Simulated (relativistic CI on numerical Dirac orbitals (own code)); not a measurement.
Computed by Dirac-Coulomb-Breit CI, KLI orbitals optimised for each configuration, QED by a radiative potential, unscaled Slater integrals (own radial code, finite nucleus).

The strongest absorption lines from the ground level of an ion, among the configurations computed and to levels below about 639 eV (vacuum wavelength in nm, gf): 1.9545 (0.016), 1.9668 (0.14), 2.0081 (0.061), 2.0616 (0.0056), 2.1200 (8.7), 2.2212 (3.7), 2.2489 (0.037), 2.2604 (0.22).

Task: Which ion is it?
A. Ts⁶⁰⁺
B. Ts⁵⁸⁺
C. Cn⁵⁵⁺
D. Bh⁵⁰⁺

Result: A. Ts⁶⁰⁺ has 57 electrons and the ground level 4s²4p⁶4d¹⁰4f¹¹ ⁴I°15/2; the strongest line goes to 4s²4p⁶4d⁹4f¹² ⁴H13/2. The pattern of lines fixes the number of electrons, and along that sequence the line energies rise steadily with the charge (about as its square where n changes within one kind of shell, about linearly where n is kept but much faster in heavy ions where fine structure, which grows about as Z⁴, sets the gap, and irregularly where shells cross), which fixes Z. Configurations outside the model, such as inner-shell arrays, can give stronger lines. At this charge energies of transitions that change n are usually good to better than 1 %, and those within a shell (Δn = 0) to a few per cent.

LS names give the leading component of a level, which can be under half, so a name can repeat, a term be missing and a line seem to break the LS rules.

Timing: the run behind this took 1.4 s (wall time) on one thread (processor not recorded).
